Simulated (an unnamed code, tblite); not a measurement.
Removing and adding an electron: ZrCp*Br3 (C10H15Br3Zr). Total charge 0; singlet. Geometry: PBE-D4/def2-SVP. The unnamed code, gas phase; energy differences of separate SCF runs; the oxidised species was run as a doublet alone; the reduced species was run as a doublet alone.

```
atom    x (Å)    y (Å)    z (Å)
 Zr1  -0.9764  -1.2069  -1.0468
  C2  -0.5432  -0.9841   2.5151
  C3  -0.1933  -0.3797   1.1890
  C4   0.9808  -0.6745   0.4134
  C5   2.0049  -1.7211   0.7404
  C6   1.0332   0.2518  -0.6852
  C7   2.1567   0.3998  -1.6673
  C8  -0.1185   1.1079  -0.5989
  C9  -0.3926   2.2902  -1.4798
 C10  -0.8810   0.7115   0.5540
 C11  -2.1342   1.3658   1.0563
 H12  -0.0579  -0.4054   3.3311
 H13  -0.2009  -2.0329   2.5976
 H14  -1.6338  -0.9773   2.7015
 H15   2.5492  -2.0576  -0.1622
 H16   1.5457  -2.6141   1.2078
 H17   2.7551  -1.3239   1.4582
 H18   1.8022   0.7533  -2.6547
 H19   2.8932   1.1440  -1.2937
 H20   2.6922  -0.5541  -1.8297
 H21  -0.0505   2.1225  -2.5193
 H22   0.1441   3.1847  -1.0953
 H23  -1.4705   2.5341  -1.5209
 H24  -2.6996   1.8507   0.2382
 H25  -1.8922   2.1474   1.8089
 H26  -2.8105   0.6384   1.5462
Br27   0.4545  -2.4760  -2.7054
Br28  -2.8059  -0.0996  -2.4025
Br29  -2.1510  -2.9947   0.3041
```

In the def2 sets Zr takes a core potential; there is no spin–orbit coupling. The xTB rows come from tblite. Correlated methods freeze 37 core orbitals; core or outer-core shells of Zr, Br are correlated, in sets that lack core-valence functions. Single mean-field runs in def2-TZVP are fitted with def2-universal-jkfit.

(1) Estimate orbital energies and vertical ionisation energies and electron affinities at: GFN1-xTB; GFN2-xTB; PBE-D4/def2-TZVP; PBE0-D4/def2-TZVP; PBE-QIDH/def2-TZVP.

Results:

(1) 
```
             level  −HOMO (eV)  vertical IE (eV)  −LUMO (eV)  vertical EA (eV)  HOMO–LUMO gap (eV)  IE − EA (eV)                                   remarks
          GFN1-xTB       10.69             12.91        8.47              5.96                2.22          6.95                                         –
          GFN2-xTB       10.30             12.49        8.46              6.03                1.84          6.46                                         –
  PBE-D4/def2-TZVP        6.05                 –        2.76              0.70                3.29             –              HOMO above zero (-1 doublet)
 PBE0-D4/def2-TZVP        7.10              8.46        2.02              0.83                5.08          7.63              HOMO above zero (-1 doublet)
PBE-QIDH/def2-TZVP           –              8.76           –              0.78                   –          7.98  test for broken spin undecided (singlet)
```

Run but left out: PBE-D4/def2-TZVP (charge +1 doublet: an occupied level 0.03 eV above an empty one).   A HOMO above zero means that the electron is unbound at that level or that self-interaction error raises the level; the energy of removing that electron tells which. Raw xTB energy differences between charge states are shifted by several eV; the methods need an empirical correction for them. Sets without diffuse functions give affinities that are too small.

Cost: timed runs behind this (inputs of 29 atoms), wall time on AMD EPYC 7R13 plus one NVIDIA H100 GPU. For example: PBE-D4/def2-TZVP single point in the unnamed code (2 runs), 9.6 to 29 s each on one NVIDIA H100 GPU, with 2 threads; PBE0-D4/def2-TZVP single point in the unnamed code (3 runs), 7.5 to 47 s each on one NVIDIA H100 GPU, with 2 threads. Each time covers all that its run computed. The hosts and some GPUs were shared, so the times are rough. The unnamed code was a development build.
